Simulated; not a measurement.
Results of a calculation; reference values are marked as such.
Species: Fm+. Configuration: [Rn] 5f11.5 6d0.5 7s1 (fractional occupations, a model configuration).

Level of theory: scalar-relativistic Kohn-Sham, r2SCAN, spin-unpolarised, spherical densities, finite nucleus; meta-GGA in the generalised Kohn-Sham scheme; Fermi nuclear charge, rms radius 5.89 fm (estimated from 0.836 A^(1/3) + 0.57 fm) (a radial shooting solver on a logarithmic mesh with Libxc functionals).

Energy parts (eV):
part                       energy
total                  -944140.22
kinetic                1153656.00
electron-nucleus      -2429258.57
Hartree                 346433.72
exchange-correlation    -14971.37

Orbitals (lengths in bohr, moments of r in powers of bohr; <r^-3> diverges for s and p1/2; r(max) is where P^2 peaks; r(90%) holds 90 % of the orbital's charge):
1s: occ. 2; eigenvalue (eV) -142720.6; r(90%) 0.0225; r(max) 0.006917
2s: occ. 2; eigenvalue (eV) -27625.75; r(90%) 0.0790; r(max) 0.04224
2p: occ. 6; eigenvalue (eV) -22205.16; r(90%) 0.0789; r(max) 0.03707; <r^-3> 68370
3s: occ. 2; eigenvalue (eV) -7179.271; r(90%) 0.191; r(max) 0.1203
3p: occ. 6; eigenvalue (eV) -5698.719; r(90%) 0.204; r(max) 0.1252; <r^-3> 17180
3d: occ. 10; eigenvalue (eV) -4572.829; r(90%) 0.193; r(max) 0.1029; <r^-3> 1749
4s: occ. 2; eigenvalue (eV) -1929.800; r(90%) 0.399; r(max) 0.2669
4p: occ. 6; eigenvalue (eV) -1446.614; r(90%) 0.439; r(max) 0.2892; <r^-3> 4723
4d: occ. 10; eigenvalue (eV) -1015.396; r(90%) 0.464; r(max) 0.2917; <r^-3> 446.1
4f: occ. 14; eigenvalue (eV) -579.9962; r(90%) 0.467; r(max) 0.2501; <r^-3> 102.6
5s: occ. 2; eigenvalue (eV) -450.9540; r(90%) 0.801; r(max) 0.5444
5p: occ. 6; eigenvalue (eV) -296.9438; r(90%) 0.914; r(max) 0.6088; <r^-3> 1202
5d: occ. 10; eigenvalue (eV) -148.9596; r(90%) 1.08; r(max) 0.6776; <r^-3> 96.11
6s: occ. 2; eigenvalue (eV) -70.1621; r(90%) 1.78; r(max) 1.142
6p: occ. 6; eigenvalue (eV) -34.2881; r(90%) 2.30; r(max) 1.389; <r^-3> 180.8
5f: occ. 11.5; eigenvalue (eV) -14.2647; r(90%) 1.75; r(max) 0.8205; <r^-3> 11.70
7s: occ. 1; eigenvalue (eV) -9.8381; r(90%) 5.04; r(max) 3.030
6d: occ. 0.5; eigenvalue (eV) -6.7389; r(90%) 4.56; r(max) 2.121; <r^-3> 4.863

The highest occupied level is 6d at -6.739 eV. The density falls to 0.001 e/bohr^3 at r = 4.49 bohr.

The calculation behind this needed 0.2 s of wall time on one thread (processor not recorded).
